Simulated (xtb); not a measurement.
BrCl, triplet, at a GFN2-xTB geometry (a higher spin typed on purpose: for a closed-shell molecule this is an excited state). Base run: GFN1-xTB run with xtb.

The xtb input:
```
$ xtb mol.xyz --gfn 1 --chrg 0 --uhf 2 --json

# file mol.xyz
2

Cl    -0.00000000    -0.00000000    -1.77742018
Br     0.00000000     0.00000000     0.86331837
```

Variants of this job, named by their change:

```json
[
 {"change": "base", "ΔE vs base (eV)": "0.00", "SCF cycles": "14", "dipole (D)": "0.12"},
 {"change": "charge = 1; multiplicity = 4", "ΔE vs base (eV)": "16.57", "SCF cycles": "41", "dipole (D)": "-"},
 {"change": "charge = 1; multiplicity = 2", "ΔE vs base (eV)": "15.18", "SCF cycles": "23", "dipole (D)": "-"},
 {"change": "charge = 0; multiplicity = 1", "ΔE vs base (eV)": "-1.35", "SCF cycles": "8", "dipole (D)": "0.31"},
 {"change": "charge = 0; multiplicity = 7", "ΔE vs base (eV)": "19.66", "SCF cycles": "16", "dipole (D)": "0.98"},
 {"change": "charge = 2; multiplicity = 3", "ΔE vs base (eV)": "40.77", "SCF cycles": "70", "dipole (D)": "-"},
 {"change": "charge = 0; multiplicity = 5", "ΔE vs base (eV)": "9.24", "SCF cycles": "24", "dipole (D)": "0.29"},
 {"change": "charge = -1; multiplicity = 2", "ΔE vs base (eV)": "-9.00", "SCF cycles": "9", "dipole (D)": "-"}
]
```

All states are at the same geometry, so the differences are vertical. In GFN-xTB differences between charges lack an empirical shift and aren't ionisation energies, and spin states lack spin polarisation.
